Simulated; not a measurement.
Isolated molecules relaxed with PBE0-D4/def2-TZVP; ΔE leaves out vibrations. CBS: MP2 limit from def2 TZ/QZ plus the TZ coupled-cluster correction, frozen cores. Functionals use def2-TZVPP. B3LYP here is the variant with VWN-RPA as its local correlation; programs differ in this. Elements past krypton have def2 core potentials. For Sn outer-core shells are correlated without core-valence functions, which leaves a few kJ/mol of doubt a bond. One conformer a species, not always the lowest.

Consider the redistribution: `C[BH][SnH2][Cl]` + `O=C(O)O[SiH3]` → `CBOC(=O)O` + `[SiH3][SnH2][Cl]`.

Problem. Is it downhill or uphill in electronic energy at CCSD(T)/CBS, and by how much? (An estimate is asked.)

Solution. The program gave: Downhill: ΔE = -67.3 kJ/mol.

Problem. What do these levels give: PBE-D4, PBE0-D4, B3LYP-D4, HF/def2-QZVPP, MP2/def2-QZVPP, SCS-MP2/def2-QZVPP? (Estimate.)

Solution. The calculation gave: PBE-D4 -81.1, PBE0-D4 -78.5, B3LYP-D4 -73.6, HF/def2-QZVPP -64.5, MP2/def2-QZVPP -63.9, SCS-MP2/def2-QZVPP -62.1 kJ/mol.

Largest T1 diagnostic among the species: 0.014.

Wall times of runs on species here (8 to 11 atoms): PBE-D4/def2-TZVPP single point (4 runs), 1.4 to 4.1 s each; PBE0-D4/def2-TZVP vibrational analysis (3 runs), 73 s to 2.8 min each. They ran on 2 to 4 threads of Arm Neoverse V1 or Intel Xeon 6975P-C (where recorded). Some hosts were shared, so the times are rough. The program was a development build.
